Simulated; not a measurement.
Consider the formal exchange of groups at a C–In bond: `[AlH2][CH2][InH2]` + `CI` → `[AlH2][CH2]CI` + `[InH3]`.

Calculated with an electronic-structure code (gas phase, PBE0-D4/def2-TZVP geometries, no zero-point term in ΔE). CCSD(T)/CBS is the MP2 limit (def2-TZVPP, def2-QZVPP) plus CCSD(T) − MP2 in def2-TZVPP, frozen cores. DFT in def2-TZVPP. B3LYP here is the variant with VWN-RPA as its local correlation; programs differ in this. def2 core potentials past Kr. For I, In outer-core shells are correlated without core-valence functions, which leaves a few kJ/mol of doubt a bond. Each species was taken in one conformer, which may not be the lowest.

| species | B3LYP-D4 energy (Eh) |
| --- | --- |
| `[AlH2][CH2][InH2]` | -474.36581 |
| `CI` | -337.73865 |
| `[AlH2][CH2]CI` | -620.11841 |
| `[InH3]` | -191.96836 |

Task: Work out ΔE.

Result: ΔE = (-620.11841) + (-191.96836) − (-474.36581) − (-337.73865) = 0.01769 Eh = +46.4 kJ/mol. CCSD(T)/CBS gives +57.6 kJ/mol.

Largest T1 diagnostic among the species: 0.014.

The D4 term adds −3.6 kJ/mol with B3LYP and −2.0 kJ/mol with PBE0; it sums over pairs of atoms, weighted by their polarisabilities, and B3LYP, whose exchange is more repulsive, gets the larger term. In def2-TZVPP, CCSD(T) changes the Hartree–Fock value by +8.9 kJ/mol (the triples alone add +0.9 kJ/mol) and MP2 changes it by +13.1 kJ/mol.

Wall times of runs on species here (4 to 10 atoms): PBE0-D4/def2-TZVPP single point (4 runs), 0.6 to 3.2 s each on 2 to 4 threads; CCSD(T)/def2-QZVPP single point (3 runs), 10 to 63 s each on 2 to 4 threads, plus one NVIDIA H100 GPU for one of the runs. They ran on AMD EPYC 7R13 or Arm Neoverse V1 (where recorded). Some hosts and some GPUs were shared with other jobs. The program was a development build.
